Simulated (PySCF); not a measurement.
From one molecule to another.

First species: C7H4ClFO3.
InChI=1S/C7H4ClFO3/c1-2-11-7-6(8)4(10)3-5(9)12-7/h2-3H,1H2

Second species: Ti(C5H4Me)Br3, C6H7Br3Ti (singlet state).
Z-matrix (Å and degrees, PBE0-D3(BJ)/def2-SVP geometry), rows numbered from 1:
```
Ti
C   1  2.3329
C   2  1.4914  1  119.73
C   2  1.4215  1   72.24  3   122.41
C   4  1.4126  1   71.91  2  -117.23
C   5  1.4188  1   72.51  4  -115.79
C   6  1.4116  1   72.61  5  -116.09
H   3  1.0986  2  110.92  1   -60.64
H   3  1.1019  2  110.39  1   179.39
H   3  1.0991  2  110.93  1    59.64
H   4  1.0879  1  119.32  2   121.26
H   5  1.0890  1  117.98  4   122.31
H   6  1.0885  1  118.64  5   121.64
H   7  1.0885  1  119.25  2  -121.10
Br  1  2.3665  2   94.55  4   170.87
Br  1  2.3622  2   98.75  4    66.46
Br  1  2.3560  2  146.59  4   -64.81
```

Levels: PBE0/def2-SVPD for HOMO energy, LUMO energy, HOMO–LUMO gap and static isotropic polarisability; TDDFT PBE0/def2-SVPD for lowest singlet excitation; TDA PBE0/def2-SVPD for lowest triplet excitation (Tamm–Dancoff). Geometries: PBE0-D3(BJ)/def2-SVP. Each structure is a single optimised conformer of the isolated species, non-relativistic unless stated; the electronic structure was computed with PySCF and density fitting.

The conformers computed, where there is a choice (atom-mapped SMILES and torsion angles):
- `[CH2:1]=[CH:2][O:3][c:4]1[o:5][c:6]([F:7])[cH:8][c:9](=[O:10])[c:11]1[Cl:12]`: C1–C2–O3–C4 180°, C2–O3–C4–O5 -3°

Which of the two has the higher S1 energy, and by how much?

The first: 4.35 eV against 3.02 eV, a difference of 1.33 eV.

Which of the two has the higher HOMO–LUMO gap, and by how much?

The first: 5.57 eV against 4.48 eV, a difference of 1.09 eV.

Which of the two has the higher T1 energy, and by how much?

The first: 3.53 eV against 2.83 eV, a difference of 0.70 eV.

Which of the two has the higher static isotropic polarisability, and by how much?

The second: 166.8 au against 114.2 au, a difference of 52.6 au.

Which of the two has the higher LUMO energy, and by how much?

The first: -1.54 eV against -3.03 eV, a difference of 1.49 eV.

Which has the higher HOMO energy?

The first: -7.11 eV against -7.51 eV, a difference of 0.40 eV.

On the first: The 10 singlets span 4.35 to 6.47 eV, and their oscillator strengths add up to 0.88. S1 lies 1.22 eV below the HOMO–LUMO gap; its leading configuration is HOMO−1→LUMO, weight 0.93.

On the second: The vertical singlet–triplet gap S1 − T1 is 0.19 eV (TDDFT singlet less Tamm–Dancoff triplet). In wavenumbers S1 is 24300 cm⁻¹ (1 eV = 8065.54 cm⁻¹). The calculation is non-relativistic and has no spin–orbit coupling, an omission that weighs most on bromine.

Cost: of two timed runs behind this (TDDFT PBE0/def2-SVPD; inputs of 16 to 17 atoms), the shorter took 57 s of wall time and the longer 2.1 min, on 2 threads of Intel Xeon Platinum 8259CL or Intel Xeon at 2.6 GHz. The hosts were shared with other jobs, which can slow a run.
